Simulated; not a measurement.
Values are calculated unless marked as measured or tabulated.
Exchange energies: the exact (Fock) value of the Kohn-Sham orbitals and density-functional approximations, as 100 (|E| - |E exact|)/|E exact|, negative where the magnitude is too small. Species: Rg [Rn] 5f14 6d10 7s1; Ne [Ne]. Code: a radial shooting solver on a logarithmic mesh with Libxc functionals. Model: non-relativistic Kohn-Sham, PBE, spin-polarised, spherical densities, point nucleus. Every spin shell is full or empty, so the densities are truly spherical. Functionals are evaluated on that one density, not self-consistently.

\begin{tabular}{lrr}
functional & Rg & Ne \\ \hline
exact (hartree) & -586.915 & -12.0448 \\
LDA & -3.29 & -8.71 \\
B88 & +0.02 & +0.44 \\
RPBE & -0.26 & +0.62 \\
PW91 & +0.01 & +0.26 \\
G96 & +0.45 & +0.47 \\
r2SCAN & -0.27 & +0.42 \\
MS2 & -0.71 & +0.64 \\
TASK & -1.62 & -2.47 \\
\end{tabular}

Of two timed runs behind this, the shorter needed 0.16 s of wall time and the longer 0.55 s, on one thread (processor not recorded).
